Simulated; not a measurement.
Results of a calculation; reference values are marked as such.
Rh2+, 43 electrons, occupied as [Kr] 4d7.

Level of theory: scalar-relativistic Kohn-Sham, RPBE, spin-unpolarised, spherical densities, point nucleus (a radial shooting solver on a logarithmic mesh with Libxc functionals).

Energy parts (eV):
part                       energy
total                 -130163.789
kinetic                134808.968
electron-nucleus      -313288.284
Hartree                 52076.726
exchange-correlation    -3761.200

Orbitals (lengths in bohr, moments of r in powers of bohr; <r^-3> diverges for s and p1/2; r(max) is where P^2 peaks; r(90%) holds 90 % of the orbital's charge):
| orbital | occ. | eigenvalue (eV) | r(90%) | <r^-3> | r(max) |
|---|---|---|---|---|---|
| 1s | 2 | -23061.47 | 0.0585 | - | 0.02117 |
| 2s | 2 | -3361.424 | 0.219 | - | 0.1198 |
| 2p | 6 | -3014.222 | 0.201 | 3244 | 0.09577 |
| 3s | 2 | -618.0724 | 0.576 | - | 0.3514 |
| 3p | 6 | -503.9450 | 0.588 | 564.8 | 0.3447 |
| 3d | 10 | -321.6507 | 0.588 | 76.52 | 0.2915 |
| 4s | 2 | -103.3868 | 1.42 | - | 0.8814 |
| 4p | 6 | -71.1821 | 1.59 | 89.17 | 0.9438 |
| 4d | 7 | -25.6636 | 2.28 | 7.088 | 1.130 |
| 5s | 0 | -19.5749 | 3.92 | - | 2.361 |
| 5p | 0 | -13.8092 | 4.72 | 8.289 | 2.884 |

The highest occupied level is 4d at -25.664 eV. The density falls to 0.001 e/bohr^3 at r = 3.43 bohr. For comparison, the ionisation energy in NIST's Atomic Spectra Database is 31.060 eV (semi-empirical). In exact Kohn-Sham theory the highest level is minus the ionisation energy, but local and semilocal functionals leave it too shallow, through self-interaction and a potential that decays too fast; potentials with the right tail come closer. Summed over all electrons, <r^2> = 30.77 bohr^2, which gives a Langevin (diamagnetic) susceptibility term of -24.4 x 10^-6 cm^3/mol.

Beside tabulated values, note that spin-unpolarised runs miss the spin-polarisation part of the exchange energy of open shells.

Cost: the run behind this took 0.12 s (wall time) on one thread (processor not recorded).
